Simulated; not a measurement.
The gradient vanishes at this geometry of [H3O2]+.

```xyz
5

O     -0.7114    -0.7096     0.0000
O      0.4563     0.1076     0.0000
H     -1.4400    -0.0525     0.0000
H      1.2731    -0.4315     0.0000
H      0.4219     1.0861     0.0000
```
Charge +1, spin multiplicity 1.

Q: A frequency calculation with frozen-core MP2/def2-TZVP, restricted follows. What does it show?

A: Saddle of order 2, 910i, 491i cm⁻¹. Harmonic wavenumbers (cm⁻¹): 910i, 491i, 1012, 1065, 1502, 1605 (the lowest ones). The lowest imaginary mode moves mainly H5, H4. Stepping along it and relaxing lowers the energy by 14.8 kcal/mol: the bonds are kept (that point against this one: sorted bond angles differing by up to 18°; H–O–O–H torsions 122° against 0/180°), and the point group is then Cs (minimum).
